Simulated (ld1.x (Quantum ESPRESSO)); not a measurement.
# Plane-wave convergence, PAW potential for terbium (Tb)

- Element: Tb
- Generator: ld1.x (Quantum ESPRESSO) 7.5
- Type: PAW
- Functional: LDA (PZ)
- Relativity: scalar-relativistic
- Frozen core: [Kr] 4d10
- Valence charge: 19
- Reference configuration: 4f8 5s2 5p6 5d1 6s2 6p0
- Partial waves: 5s (bound): rcut 1.75, rcutus 2.45 bohr; 6s (bound): rcut 1.75, rcutus 2.45 bohr; 5p (bound): rcut 2.30, rcutus 3.15 bohr; 6p (bound, empty): rcut 2.30, rcutus 3.15 bohr; 5d (bound): rcut 3.20, rcutus 3.40 bohr; 5d channel at 3.25 Ry: rcut 3.20, rcutus 3.40 bohr; 4f (bound): rcut 1.10, rcutus 1.20 bohr; 4f channel at 3.75 Ry: rcut 1.10, rcutus 1.20 bohr
- Local potential: all-electron potential smoothed inside 3.40 bohr (lloc = -1)
- Core correction: Bessel-smoothed model core, default radius (core density twice the valence density)
- Augmentation charge: PSQ, inside the norm-conserving radii

The pseudo-atom Hamiltonian at the reference potential is diagonalised in spherical Bessel functions j_l(qr) that vanish at 20 bohr, with q² up to the cutoff. All-electron valence levels (Ry): 5s -3.7778, 6s -0.3192, 5p -2.0571, 6p -0.1024, 5d -0.1901, 4f -0.6740.

Task: How do the lowest levels (Ry) of each channel move with the cutoff, and are there ghosts?

Result:

```
cutoff (Ry)     s #1     s #2     p #1     p #2     d #1     f #1  Σ f·Δε (mRy)
          8  -3.7749  -0.2778  -2.0566  -0.0673  -0.1898   0.0991        6277.4
         21  -3.7777  -0.3193  -2.0571  -0.1023  -0.1903   0.0990        6185.1
         45  -3.7778  -0.3195  -2.0571  -0.1025  -0.1903  -0.2866        3099.5
         90  -3.7778  -0.3195  -2.0571  -0.1025  -0.1903  -0.6685          44.5
        160  -3.7778  -0.3195  -2.0571  -0.1025  -0.1903  -0.6738           1.8
        300  -3.7778  -0.3195  -2.0571  -0.1025  -0.1903  -0.6740           0.2
        400  -3.7778  -0.3195  -2.0571  -0.1025  -0.1903  -0.6740           0.0
```

Result: no extra level below or beside the all-electron valence levels (s, p, d, f tested); 10 mRy is reached at 140 Ry and 1 mRy at 230 Ry.

Test run stopped at test 1 of 9 (negative rho).

Time and hardware: the calculation behind this took 1.3 s of wall time on one thread (processor not recorded).
